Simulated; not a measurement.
System: C4H8, charge 0, singlet. C4H8 ((Z)-but-2-ene, SMILES C/C=C\C).
B3LYP-D3(BJ)/def2-TZVP minimum from the program:
```
C
C 1 1.3313
H 2 1.0864 1 117.29
H 1 1.0864 2 117.29 3 0.00
C 1 1.4973 4 115.04 2 -180.00
H 5 1.0888 1 112.90 4 -180.00
H 5 1.0940 6 107.86 1 -122.64
H 5 1.0940 6 107.86 7 -114.73
C 2 1.4973 3 115.04 1 180.00
H 9 1.0888 2 112.90 3 -180.00
H 9 1.0940 10 107.86 6 122.64
H 9 1.0940 10 107.86 11 114.73
```

Atomisation energy term by term, kcal/mol (programs: the program). Radicals and triplets start from unrestricted determinants; spin-orbit coupling is neglected. Correlated methods leave the cores frozen. Rows without X2C or -DK are non-relativistic. CBS(X,Y): correlation extrapolated as X^-3, Hartree-Fock from the larger set. A bracket is a step between two methods taken in the basis named. '+ core + X2C': CCSD(T) terms for core correlation (cc-pwCVTZ) and scalar relativity (cc-pVTZ-DK). For partners of very few electrons the exact lower level stands in for a higher one.

| term | basis | kcal/mol |
|---|---|---|
| Hartree-Fock | cc-pVQZ | 880.09 |
| CCSD correlation | CBS(cc-pVTZ,cc-pVQZ) | 258.56 |
| (T) | CBS(cc-pVTZ,cc-pVQZ) | 15.31 |
| CCSDT(Q) - CCSD(T) | cc-pVDZ | 0.54 |
| core correlation | cc-pwCVTZ | 4.61 |
| scalar relativity | X2C, cc-pVTZ-DK | -0.72 |
| minus zero-point energy | B3LYP-D3(BJ)/def2-TZVP, harmonic | -67.61 |
| sum: D0 |  | 1090.8 |
